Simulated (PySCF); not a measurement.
Here is a job for PySCF.
```python
from pyscf import gto, scf, dft

mol = gto.M(
    atom='''
F    -1.352717    0.000828    1.122684
C    -0.708521   -0.026139    0.022923
F    -1.418627   -0.103069   -1.033023
C     0.708521    0.026139   -0.022923
F     1.352717   -0.000828   -1.122684
F     1.418627    0.103069    1.033023
''',
    basis='cc-pvdz',
    charge=1,
    spin=1,
    verbose=4,
    symmetry=True,
)

mf = dft.UKS(mol)
mf.xc = 'camb3lyp'
mf.kernel()
mf.analyze()
```

**Question.** Give the total energy at the level CAMB3LYP/cc-pVDZ in PySCF.

**Answer.** -475.055421 Ha

**Question.** What nuclear repulsion energy does CAMB3LYP/cc-pVDZ give?

**Answer.** 246.5376 Eh

**Question.** What HOMO energy does CAMB3LYP/cc-pVDZ give?

**Answer.** -16.76 eV

**Question.** What is the computed <S^2> (CAMB3LYP/cc-pVDZ)?

**Answer.** 0.751

**Question.** What number of basis functions does CAMB3LYP/cc-pVDZ give?

**Answer.** 84

These values belong to the state on which the SCF converged, which isn't shown to be the lowest.

**Question.** Roughly what does it cost on one core?

**Answer.** roughly 20 core-seconds.
